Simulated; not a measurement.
Values are calculated unless marked as measured or tabulated.
Species: Mg II. Configuration: [He] 2s1.75 2p6 3s1 4f0.25 (fractional occupations, a model configuration). Code: a radial shooting solver on a logarithmic mesh with Libxc functionals. Model: scalar-relativistic Kohn-Sham, LDA (Slater exchange, Perdew-Zunger correlation), spin-polarised, spherical densities, finite nucleus; open shells are filled with parallel spins first; Fermi nuclear charge, rms radius 3.057 fm.

Normalised radial functions P(r) = r R(r), r in bohr:

r,2p down
0.01761,0.0152
0.02712,0.0340
0.04211,0.0750
0.06486,0.1561
0.09991,0.3047
0.1539,0.5423
0.237,0.8473
0.3651,1.1055
0.5624,1.1349
0.8663,0.8573
1.334,0.4322
2.055,0.1228
3.166,0.0150
4.916,0.0005
7.572,0.0000
11.66,0.0000
17.97,0.0000
27.67,0.0000

2p down: eigenvalue -61.100 eV, 0 radial nodes, <r> = 0.678 bohr, 90 % of the charge inside 1.15 bohr.

The run behind this took 0.1 s of wall time on one thread (processor not recorded).
